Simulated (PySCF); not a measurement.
Isomers of C6H9NO2Si, mass 155.040 u with the commonest isotopes. Computed with PBE0/pcSseg-1 in PySCF (dipole) on a GFN2-xTB geometry, gas phase. One conformer each, none proved a minimum here; rigid rotors.

Problem. Order these by radius of gyration √(Σ m r²/M), smallest first.
A. `[CH3:1][C:2](=[O:3])[O:4][Si@H:5]1[CH2:6][C@@H:7]([C:8]#[N:9])[CH2:10]1` with C1–C2–O4–Si5 -179°, C2–O4–Si5–C6 -172°, O4–Si5–C6–C7 128°, Si5–C6–C7–C8 -135°, C6–C7–C10–Si5 15°, O4–Si5–C10–C7 -118°
B. `[CH3:1]/[N:2]=[CH:3]\[C@@H:4]1[CH2:5][C:6](=[O:7])[SiH2:8][C:9]1=[O:10]` with N2–C3–C4–C5 -152°, C3–C4–C5–C6 -150°, C4–C5–C6–O7 -145°, C5–C6–Si8–C9 -25°, C6–Si8–C9–O10 -167°
C. `[CH2:1]=[C:2]([C:3]#[N:4])[CH2:5][SiH2:6][C:7](=[O:8])[O:9][CH3:10]` with C1–C2–C5–Si6 106°, C2–C5–Si6–C7 -174°, C5–Si6–C7–O8 14°, Si6–C7–O9–C10 -179°
D. `[O:1]=[CH:2][c:3]1[cH:4][o:5][c:6]([CH2:7][CH2:8][SiH3:9])[n:10]1` with O1–C2–C3–C4 0°, O5–C6–C7–C8 71°, C6–C7–C8–Si9 56°
E. `[CH3:1][C:2](=[O:3])[O:4][SiH2:5][n:6]1[cH:7][cH:8][cH:9][cH:10]1` with C1–C2–O4–Si5 180°, C2–O4–Si5–N6 179°, O4–Si5–N6–C7 1°
F. `[CH2:1]=[CH:2][C@H:3]([O:4][SiH2:5][C:6]#[N:7])[C:8]([CH3:9])=[O:10]` with C1–C2–C3–O4 -134°, C2–C3–O4–Si5 -104°, C3–O4–Si5–C6 -72°, C2–C3–C8–C9 -75°

Solution. F (2.342 Å), B (2.389 Å), D (2.489 Å), E (2.539 Å), A (2.578 Å), C (2.801 Å).

Problem. Order these by rotational constant C, smallest first.
A. `[CH3:1]/[N:2]=[CH:3]\[C@@H:4]1[CH2:5][C:6](=[O:7])[SiH2:8][C:9]1=[O:10]` with N2–C3–C4–C5 -152°, C3–C4–C5–C6 -150°, C4–C5–C6–O7 -145°, C5–C6–Si8–C9 -25°, C6–Si8–C9–O10 -167°
B. `[CH3:1][C:2](=[O:3])[O:4][Si@H:5]1[CH2:6][C@@H:7]([C:8]#[N:9])[CH2:10]1` with C1–C2–O4–Si5 -179°, C2–O4–Si5–C6 -172°, O4–Si5–C6–C7 128°, Si5–C6–C7–C8 -135°, C6–C7–C10–Si5 15°, O4–Si5–C10–C7 -118°
C. `[CH3:1][C:2](=[O:3])[O:4][SiH2:5][n:6]1[cH:7][cH:8][cH:9][cH:10]1` with C1–C2–O4–Si5 180°, C2–O4–Si5–N6 179°, O4–Si5–N6–C7 1°
D. `[CH2:1]=[CH:2][C@H:3]([O:4][SiH2:5][C:6]#[N:7])[C:8]([CH3:9])=[O:10]` with C1–C2–C3–O4 -134°, C2–C3–O4–Si5 -104°, C3–O4–Si5–C6 -72°, C2–C3–C8–C9 -75°
E. `[CH2:1]=[C:2]([C:3]#[N:4])[CH2:5][SiH2:6][C:7](=[O:8])[O:9][CH3:10]` with C1–C2–C5–Si6 106°, C2–C5–Si6–C7 -174°, C5–Si6–C7–O8 14°, Si6–C7–O9–C10 -179°
F. `[O:1]=[CH:2][c:3]1[cH:4][o:5][c:6]([CH2:7][CH2:8][SiH3:9])[n:10]1` with O1–C2–C3–C4 0°, O5–C6–C7–C8 71°, C6–C7–C8–Si9 56°

Solution. E (431.1 MHz), C (508.0 MHz), B (528.8 MHz), F (561.2 MHz), A (596.2 MHz), D (623.6 MHz).

Problem. Order these by out-of-plane moment Σ m c² = (Ia + Ib − Ic)/2, smallest first.
A. `[CH3:1]/[N:2]=[CH:3]\[C@@H:4]1[CH2:5][C:6](=[O:7])[SiH2:8][C:9]1=[O:10]` with N2–C3–C4–C5 -152°, C3–C4–C5–C6 -150°, C4–C5–C6–O7 -145°, C5–C6–Si8–C9 -25°, C6–Si8–C9–O10 -167°
B. `[CH3:1][C:2](=[O:3])[O:4][SiH2:5][n:6]1[cH:7][cH:8][cH:9][cH:10]1` with C1–C2–O4–Si5 180°, C2–O4–Si5–N6 179°, O4–Si5–N6–C7 1°
C. `[CH3:1][C:2](=[O:3])[O:4][Si@H:5]1[CH2:6][C@@H:7]([C:8]#[N:9])[CH2:10]1` with C1–C2–O4–Si5 -179°, C2–O4–Si5–C6 -172°, O4–Si5–C6–C7 128°, Si5–C6–C7–C8 -135°, C6–C7–C10–Si5 15°, O4–Si5–C10–C7 -118°
D. `[CH3:1]/[N:2]=[CH:3]/[C@@H:4]([SiH3:5])[C:6](=[C:7]=[O:8])[CH:9]=[O:10]` with N2–C3–C4–Si5 99°, C3–C4–C6–C7 75°, C4–C6–C9–O10 -5°
E. `[O:1]=[CH:2][c:3]1[cH:4][o:5][c:6]([CH2:7][CH2:8][SiH3:9])[n:10]1` with O1–C2–C3–C4 0°, O5–C6–C7–C8 71°, C6–C7–C8–Si9 56°
F. `[CH2:1]=[C:2]([C:3]#[N:4])[CH2:5][SiH2:6][C:7](=[O:8])[O:9][CH3:10]` with C1–C2–C5–Si6 106°, C2–C5–Si6–C7 -174°, C5–Si6–C7–O8 14°, Si6–C7–O9–C10 -179°
G. `[CH2:1]=[CH:2][C@H:3]([O:4][SiH2:5][C:6]#[N:7])[C:8]([CH3:9])=[O:10]` with C1–C2–C3–O4 -134°, C2–C3–O4–Si5 -104°, C3–O4–Si5–C6 -72°, C2–C3–C8–C9 -75°
H. `[N:1]#[C:2][CH2:3][CH2:4][C@@H:5]1[O:6][CH2:7][C:8](=[O:9])[SiH2:10]1` with C2–C3–C4–C5 -66°, C3–C4–C5–O6 -64°, C4–C5–O6–C7 -172°, C5–O6–C7–C8 45°, O6–C7–C8–O9 165°, C7–C8–Si10–C5 -7°

Solution. B (4.62 u·Å²), A (36.94 u·Å²), G (39.59 u·Å²), F (44.15 u·Å²), D (52.69 u·Å²), E (59.88 u·Å²), H (74.05 u·Å²), C (74.78 u·Å²).

```json
{"SMILES": "CC(=O)O[Si@H]1C[C@@H](C#N)C1", "point group": "C1", "Ia (u·Å²)": "181.88", "Ib (u·Å²)": "923.42", "Ic (u·Å²)": "955.73", "κ": "-0.98", "μa (D)": "3.09", "μb (D)": "1.27", "μc (D)": "1.87"}
{"SMILES": "CC(=O)O[SiH2]n1cccc1", "point group": "near Cs", "Ia (u·Å²)": "146.94", "Ib (u·Å²)": "857.06", "Ic (u·Å²)": "994.76", "κ": "-0.94", "μa (D)": "0.63", "μb (D)": "1.25", "μc (D)": "0.03"}
{"SMILES": "C=C(C#N)C[SiH2]C(=O)OC", "point group": "C1", "Ia (u·Å²)": "176.64", "Ib (u·Å²)": "1083.85", "Ic (u·Å²)": "1172.20", "κ": "-0.97", "μa (D)": "2.43", "μb (D)": "2.04", "μc (D)": "1.51"}
{"SMILES": "O=Cc1coc(CC[SiH3])n1", "point group": "C1", "Ia (u·Å²)": "222.12", "Ib (u·Å²)": "798.14", "Ic (u·Å²)": "900.49", "κ": "-0.92", "μa (D)": "3.27", "μb (D)": "1.98", "μc (D)": "0.15"}
{"SMILES": "C=C[C@H](O[SiH2]C#N)C(C)=O", "point group": "C1", "Ia (u·Å²)": "249.21", "Ib (u·Å²)": "640.45", "Ic (u·Å²)": "810.48", "κ": "-0.76", "μa (D)": "6.34", "μb (D)": "0.11", "μc (D)": "0.21"}
{"SMILES": "N#CCC[C@@H]1OCC(=O)[SiH2]1", "point group": "C1", "Ia (u·Å²)": "201.56", "Ib (u·Å²)": "856.30", "Ic (u·Å²)": "909.76", "κ": "-0.96", "μa (D)": "0.04", "μb (D)": "1.67", "μc (D)": "2.79"}
{"SMILES": "C/N=C\\[C@@H]1CC(=O)[SiH2]C1=O", "point group": "C1", "Ia (u·Å²)": "231.33", "Ib (u·Å²)": "690.28", "Ic (u·Å²)": "847.72", "κ": "-0.83", "μa (D)": "0.40", "μb (D)": "0.09", "μc (D)": "0.05"}
{"SMILES": "C/N=C/[C@@H]([SiH3])C(=C=O)C=O", "point group": "C1", "Ia (u·Å²)": "420.09", "Ib (u·Å²)": "534.43", "Ic (u·Å²)": "849.13", "κ": "0.15", "μa (D)": "0.37", "μb (D)": "2.33", "μc (D)": "1.49"}
```

Timing: 8 timed runs behind this (PBE0/pcSseg-1 NMR shielding; inputs of 19 atoms) needed 37 s to 3.6 min of wall time each (median 88 s), on one thread of various Arm Neoverse and Intel Xeon processors. The hosts were shared with other jobs, which can slow a run.
